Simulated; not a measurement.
Question: Pa83+, 8 electrons, occupied as [He] 2s2 2p4 (the NIST ground configuration). All-electron calculation, scalar-relativistic Kohn-Sham, SCAN, spin-polarised, spherical densities, finite nucleus; open shells are filled with parallel spins first (spin-orbit coupling, left out, can overturn this in heavy ions); meta-GGA in the generalised Kohn-Sham scheme; Fermi nuclear charge, rms radius 5.6995 fm. Program: a radial shooting solver on a logarithmic mesh with Libxc functionals. Some entries of the table are withheld. Estimate them.

orbital,occ.,eigenvalue (eV),<r^2> (bohr^2)
1s up,1,-122594.3,(1)
1s down,1,-122536.9,(2)
2s up,1,-29823.99,0.003859
2s down,1,-29734.32,0.003869
2p up,3,-26408.21,(3)
2p down,1,-26303.49,(4)

Answer: 
(1) 1s up <r^2> (bohr^2): 0.0002692
(2) 1s down <r^2> (bohr^2): 0.0002689
(3) 2p up <r^2> (bohr^2): 0.003369
(4) 2p down <r^2> (bohr^2): 0.003381

The calculation behind this took 0.09 s of wall time on one thread (processor not recorded).
